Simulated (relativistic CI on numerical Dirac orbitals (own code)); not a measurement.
# Forbidden lines of Lr76+

Computed by Dirac-Coulomb-Breit CI, orbitals from a KLI potential per configuration, a model potential for QED, unscaled Slater integrals (own radial code, finite nucleus).

CI space (outside the closed core [Ne]): 3s2 3p6 3d9, 3s2 3p5 3d10, 3s 3p6 3d10, 3s2 3p6 3d8 4s, 3s2 3p6 3d8 4p, 3s2 3p4 3d10 4s, 3s2 3p6 3d8 4d, 3s2 3p5 3d9 4s, 3s2 3p6 3d8 4f, 3s2 3p4 3d10 4p, 3s2 3p6 3d7 4s2, 3s2 3p5 3d9 4p, 3s2 3p4 3d10 4d, 3s2 3p6 3d7 4s 4p, 3s 3p5 3d10 4s, 3s2 3p5 3d9 4d, 3s2 3p6 3d7 4s 4d, 3s2 3p6 3d8 5s, 3s2 3p6 3d7 4p2, 3s 3p5 3d10 4p, 3s2 3p5 3d9 4f, 3s2 3p5 3d8 4s2, 3s 3p6 3d9 4s, 3s2 3p6 3d8 5p, 3s2 3p6 3d7 4p 4d, 3s 3p5 3d10 4d, 3s2 3p6 3d8 5d, 3s2 3p5 3d8 4s 4p, 3s2 3p6 3d8 5f, 3s2 3p6 3d8 5g, 3p6 3d10 4s, 3s 3p6 3d9 4p, 3s2 3p6 3d7 4d2, 3s2 3p5 3d8 4s 4d, 3s2 3p5 3d8 4p2, 3s2 3p4 3d9 4s2. Levels of other configurations are missing.

| λ vac (Å) | Lower | Upper | Type | A (s⁻¹) | gf | Branching (%) |
| --- | --- | --- | --- | --- | --- | --- |
| 2.1107 | 3s2 3p6 3d9 2D_5/2 [1] | 3s2 3p5 3d9 4f 2F_7/2 [368] | E2 | 6.79e+11 | 3.63e-03 | 8.4 |
| 2.1122 | 3s2 3p6 3d9 2D_5/2 [1] | 3s2 3p5 3d9 4f 2G_9/2 [364] | E2 | 1.26e+12 | 8.42e-03 | 14.4 |
| 2.1161 | 3s2 3p6 3d9 2D_5/2 [1] | 3s2 3p5 3d9 4f 2F_7/2 [361] | E2 | 4.62e+12 | 2.48e-02 | 33.8 |
| 2.1170 | 3s2 3p6 3d9 2D_5/2 [1] | 3s2 3p5 3d9 4f 2G_9/2 [360] | E2 | 3.43e+12 | 2.30e-02 | 26.8 |
| 2.1214 | 3s2 3p6 3d9 2D_5/2 [1] | 3s2 3p5 3d9 4f 2P_3/2 [358] | E2 | 4.42e+12 | 1.19e-02 | 2.4 |
| 2.1216 | 3s2 3p6 3d9 2D_5/2 [1] | 3s2 3p5 3d9 4f 2D_5/2 [356] | E2 | 4.31e+12 | 1.75e-02 | 2.1 |
| 2.1238 | 3s2 3p6 3d9 2D_5/2 [1] | 3s2 3p5 3d9 4f 2P_1/2 [355] | E2 | 5.28e+12 | 7.14e-03 | 2.2 |
| 2.1268 | 3s2 3p6 3d9 2D_5/2 [1] | 3s2 3p5 3d9 4f 2G_7/2 [353] | E2 | 2.16e+11 | 1.17e-03 | 2.8 |
| 2.1281 | 3s2 3p6 3d9 2D_5/2 [1] | 3s2 3p5 3d9 4f 2G_9/2 [351] | E2 | 1.87e+12 | 1.27e-02 | 25.9 |
| 2.1283 | 3s2 3p6 3d9 2D_5/2 [1] | 3s2 3p5 3d9 4f 2D_3/2 [350] | E2 | 8.04e+11 | 2.18e-03 | 3.6 |
| 2.1301 | 3s2 3p6 3d9 2D_5/2 [1] | 3s2 3p5 3d9 4f 2D_3/2 [348] | E2 | 1.85e+12 | 5.04e-03 | 4.3 |
| 2.1316 | 3s2 3p6 3d9 2D_5/2 [1] | 3s2 3p5 3d9 4f 2G_9/2 [346] | E2 | 4.04e+11 | 2.75e-03 | 13.6 |
| 2.1323 | 3s2 3p6 3d9 2D_5/2 [1] | 3s2 3p5 3d9 4f 2F_7/2 [345] | E2 | 1.48e+12 | 8.06e-03 | 31.3 |
| 2.1324 | 3s2 3p6 3d9 2D_5/2 [1] | 3s2 3p5 3d9 4f 2D_5/2 [344] | E2 | 1.42e+12 | 5.82e-03 | 11.9 |
| 2.1474 | 3s2 3p6 3d9 2D_5/2 [1] | 3s2 3p5 3d9 4f 4G_9/2 [325] | E2 | 1.61e+11 | 1.11e-03 | 4.7 |
| 2.1495 | 3s2 3p6 3d9 2D_5/2 [1] | 3s2 3p5 3d9 4f 4F_7/2 [323] | E2 | 8.79e+10 | 4.87e-04 | 2.7 |
| 2.3954 | 3s2 3p6 3d9 2D_5/2 [1] | 3s2 3p5 3d9 4p 4F_9/2 [185] | E2 | 2.74e+11 | 2.36e-03 | 2.1 |
| 2.4898 | 3s2 3p6 3d9 2D_5/2 [1] | 3s2 3p6 3d8 4d 2F_7/2 [172] | E2 | 6.79e+10 | 5.05e-04 | 4.6 |
| 2.4978 | 3s2 3p6 3d9 2D_3/2 [2] | 3s2 3p6 3d8 4d 2F_7/2 [242] | E2 | 8.45e+10 | 6.32e-04 | 6.5 |
| 2.5025 | 3s2 3p6 3d9 2D_5/2 [1] | 3s2 3p6 3d8 4d 4G_9/2 [158] | E2 | 5.14e+10 | 4.82e-04 | 4.1 |
| 2.5419 | 3s2 3p6 3d9 2D_3/2 [2] | 3s2 3p6 3d8 4d 2D_3/2 [196] | E2 | 3.71e+11 | 1.44e-03 | 2.6 |
| 2.6505 | 3s2 3p6 3d9 2D_5/2 [1] | 3s2 3p6 3d8 4d 2D_5/2 [97] | E2 | 1.48e+11 | 9.34e-04 | 8.0 |
| 2.6618 | 3s2 3p6 3d9 2D_3/2 [2] | 3s2 3p6 3d8 4d 2P_3/2 [175] | E2 | 1.72e+11 | 7.31e-04 | 11.9 |
| 2.6623 | 3s2 3p6 3d9 2D_3/2 [2] | 3s2 3p6 3d8 4d 2F_7/2 [172] | E2 | 1.70e+11 | 1.45e-03 | 11.5 |
| 2.6636 | 3s2 3p6 3d9 2D_5/2 [1] | 3s2 3p6 3d8 4d 2P_3/2 [96] | E2 | 3.93e+11 | 1.67e-03 | 23.3 |
| 2.6641 | 3s2 3p6 3d9 2D_3/2 [2] | 3s2 3p6 3d8 4d 2F_5/2 [171] | E2 | 3.07e+11 | 1.96e-03 | 19.0 |
| 2.6653 | 3s2 3p6 3d9 2D_3/2 [2] | 3s2 3p6 3d8 4d 2P_1/2 [170] | E2 | 2.92e+11 | 6.21e-04 | 17.9 |
| 2.6686 | 3s2 3p6 3d9 2D_5/2 [1] | 3s2 3p6 3d8 4d 2F_7/2 [93] | E2 | 1.67e+11 | 1.42e-03 | 12.2 |
| 2.6703 | 3s2 3p6 3d9 2D_3/2 [2] | 3s2 3p6 3d8 4d 4D_7/2 [165] | E2 | 9.15e+10 | 7.83e-04 | 7.0 |
| 2.6711 | 3s2 3p6 3d9 2D_5/2 [1] | 3s2 3p6 3d8 4d 2D_5/2 [92] | E2 | 1.81e+11 | 1.16e-03 | 12.9 |
| 2.6736 | 3s2 3p6 3d9 2D_5/2 [1] | 3s2 3p6 3d8 4d 4F_9/2 [91] | E2 | 2.85e+11 | 3.05e-03 | 18.9 |
| 2.6747 | 3s2 3p6 3d9 2D_3/2 [2] | 3s2 3p6 3d8 4d 2D_3/2 [162] | E2 | 1.72e+11 | 7.40e-04 | 12.2 |
| 2.6767 | 3s2 3p6 3d9 2D_3/2 [2] | 3s2 3p6 3d8 4d 4F_7/2 [159] | E2 | 6.93e+10 | 5.96e-04 | 5.5 |
| 2.6780 | 3s2 3p6 3d9 2D_5/2 [1] | 3s2 3p6 3d8 4d 2P_3/2 [88] | E2 | 1.61e+11 | 6.94e-04 | 12.2 |
| 2.6902 | 3s2 3p6 3d9 2D_5/2 [1] | 3s2 3p5 3d9 4p 2P_1/2 [76] | E2 | 2.95e+11 | 6.39e-04 | 2.6 |
| 2.7037 | 3s2 3p6 3d9 2D_3/2 [2] | 3s2 3p5 3d9 4p 2G_7/2 [136] | E2 | 2.68e+11 | 2.35e-03 | 2.5 |
| 2.7091 | 3s2 3p5 3d10 2P°_3/2 [3] | 3s2 3p4 3d10 4p 2D°_5/2 [266] | E2 | 4.66e+11 | 3.07e-03 | 2.2 |
| 2.7241 | 3s2 3p6 3d9 2D_5/2 [1] | 3s2 3p5 3d9 4p 2G_9/2 [64] | E2 | 2.78e+11 | 3.10e-03 | 4.6 |
| 2.7259 | 3s2 3p6 3d9 2D_5/2 [1] | 3s2 3p5 3d9 4p 4D_7/2 [63] | E2 | 1.09e+11 | 9.69e-04 | 2.1 |
| 2.7387 | 3s2 3p6 3d9 2D_5/2 [1] | 3s2 3p6 3d8 4d 4P_1/2 [61] | E2 | 2.15e+11 | 4.83e-04 | 2.3 |
| 2.7447 | 3s2 3p6 3d9 2D_5/2 [1] | 3s2 3p6 3d8 4d 2F_5/2 [60] | E2 | 2.16e+11 | 1.47e-03 | 3.0 |
| 3.2485 | 3s2 3p6 3d9 2D_5/2 [1] | 3s2 3p6 3d8 4s 2G_9/2 [20] | E2 | 6.19e+10 | 9.79e-04 | 99.8 |
| 3.2570 | 3s2 3p6 3d9 2D_3/2 [2] | 3s2 3p6 3d8 4s 2F_5/2 [33] | E2 | 1.02e+11 | 9.69e-04 | 99.4 |
| 3.5469 | 3s2 3p6 3d9 2D_3/2 [2] | 3s2 3p6 3d8 4s 2G_7/2 [21] | E2 | 7.54e+10 | 1.14e-03 | 89.1 |
| 3.5646 | 3s2 3p6 3d9 2D_5/2 [1] | 3s2 3p6 3d8 4s 2F_7/2 [7] | E2 | 1.27e+11 | 1.94e-03 | 100.0 |

Terms are leading LS components. Brackets give the number of a level in order of energy, since labels repeat. The list gives strong lines, with weight on those to low levels, among the lowest 400 of 5304 levels, so that lines to higher ones, which can be the strongest, are missing. Levels whose partners in the same complex of configurations lie outside the list can be far off, and so can their lines. Rates are taken at the computed energies, electric ones in the length gauge.

At this charge energies of transitions that change n are usually good to better than 1 %, and those within a shell (Δn = 0) to a few per cent.

LS names give the leading component of a level, which can be under half, so a name can repeat, a term be missing and a line seem to break the LS rules.

Run time: the run behind this needed 6.7 s of wall time on one thread (processor not recorded).
